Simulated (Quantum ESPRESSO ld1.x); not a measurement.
Problem. Species: Pu77+. Configuration: [Ne] 3s2 3p5 (the NIST ground configuration). All-electron calculation, Dirac Kohn-Sham, relativistic LDA (MacDonald-Vosko exchange, VWN5 correlation), spin-unpolarised, spherical densities, point nucleus; open shells fill j = l - 1/2 first. Program: ld1.x of Quantum ESPRESSO 7.5. Some entries of the table are withheld. Estimate them.

orbital  occ.  eigenvalue (eV)  r(max) (bohr)
1s1/2       2      -128119.953         0.0078
2s1/2       2       -29599.389            (1)
2p1/2       2              (2)            (3)
2p3/2       4              (4)            (5)
3s1/2       2       -11726.226          0.128
3p1/2       2       -11457.382            (6)
3p3/2       3       -10308.056            (7)

Solution. 
(1) 2s1/2 r(max) (bohr): 0.047
(2) 2p1/2 eigenvalue (eV): -28870.771
(3) 2p1/2 r(max) (bohr): 0.034
(4) 2p3/2 eigenvalue (eV): -24603.241
(5) 2p3/2 r(max) (bohr): 0.043
(6) 3p1/2 r(max) (bohr): 0.118
(7) 3p3/2 r(max) (bohr): 0.134

Timing: the calculation behind this took 0.72 s (wall time) on one thread (processor not recorded).
